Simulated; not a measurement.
One change: `CCC=S` becomes `[SiH3]CC=S`.

PBE0-D4/def2-TZVP geometries, multiplicity 1. Each molecule was computed in one conformer, which needn't be the lowest.

```csv
property,`CCC=S`
HOMO energy (B3LYP/def2-TZVPP) / eV,-6.18
LUMO energy (PBE/def2-TZVPP) / eV,-3.03
LUMO energy (B3LYP/def2-TZVPP) / eV,-2.28
HOMO–LUMO gap (ωB97M-V/def2-TZVPP) / eV,8.73
HOMO–LUMO gap (PBE/def2-TZVPP) / eV,2.15
LUMO energy (ωB97M-V/def2-TZVPP) / eV,0.10
```

**Question.** Give the same properties after the change, and the shifts. (Best estimate.)

**Answer.** The calculation gave: 
```tsv
property	`[SiH3]CC=S`	shift
HOMO energy (B3LYP/def2-TZVPP) / eV	-6.20	-0.02
LUMO energy (PBE/def2-TZVPP) / eV	-3.03	0.00
LUMO energy (B3LYP/def2-TZVPP) / eV	-2.31	-0.03
HOMO–LUMO gap (ωB97M-V/def2-TZVPP) / eV	8.66	-0.07
HOMO–LUMO gap (PBE/def2-TZVPP) / eV	2.19	0.04
LUMO energy (ωB97M-V/def2-TZVPP) / eV	-0.01	-0.11
```

B3LYP here is the variant with VWN-RPA as its local correlation; programs differ in this.

Positive LUMOs are unbound, so they and the gaps depend on the basis.

Wall-clock times of runs on species here (10 atoms): PBE0-D4/def2-TZVPP single point (2 runs), 3.1 to 4.8 s each; PBE0-D4/def2-TZVP vibrational analysis (2 runs), 2.3 to 3.3 min each. They ran on 2 threads of AMD EPYC 7B13 or Arm Neoverse V1. The hosts were shared with other jobs. The program was a development build.
